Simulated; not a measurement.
Species: 2,3,3,3-tetrafluoropropene, C₃H₂F₄ (charge 0, singlet). SMILES: C=C(F)C(F)(F)F
Structure (B3LYP-D3(BJ)/def2-TZVP minimum search):
```
C
C 1 1.3164
F 1 1.3411 2 122.78
H 2 1.0781 1 120.11 3 180.00
H 2 1.0803 4 119.42 1 180.00
C 1 1.5072 2 126.27 4 0.00
F 6 1.3412 1 111.25 2 0.00
F 6 1.3445 7 108.00 1 -122.11
F 6 1.3445 7 108.00 8 -115.77
```

Quantity: vertical triplet-singlet gap (E(triplet) - E(singlet); each state is the SCF solution reached for its spin), in kcal/mol. Valence correlation only, unless marked. Open shells are spin-unrestricted. Spin-orbit coupling is left out. Non-relativistic. CBS(X,Y): correlation extrapolated as X^-3; Hartree-Fock from the larger set. The bracket is a focal-point correction in the basis named.

```tsv
level	program	vertical triplet-singlet gap (kcal/mol)	minus last row
HF/aug-cc-pVQZ	unnamed code	81.5	-26.3
PBE/def2-TZVPD	unnamed code	101.9	-5.9
r2SCAN/def2-TZVPD	unnamed code	96.3	-11.5
B3LYP/def2-TZVPD	unnamed code	101.8	-6.0
CAM-B3LYP/def2-TZVPD	unnamed code	100.8	-7.0
B2PLYP/def2-TZVPD	unnamed code	104.3	-3.5
MP2/aug-cc-pVTZ	unnamed code	110.1	2.3
RI-MP2/CBS(aug-cc-pVTZ,aug-cc-pVQZ)	unnamed code	110.9	3.1
SCS-MP2/aug-cc-pVDZ	unnamed code	110.8	3.0
RI-MP2/CBS(aug-cc-pVTZ,aug-cc-pVQZ)+[CCSD(T)-MP2]/aug-cc-pVTZ	unnamed code	107.8	0.0
```
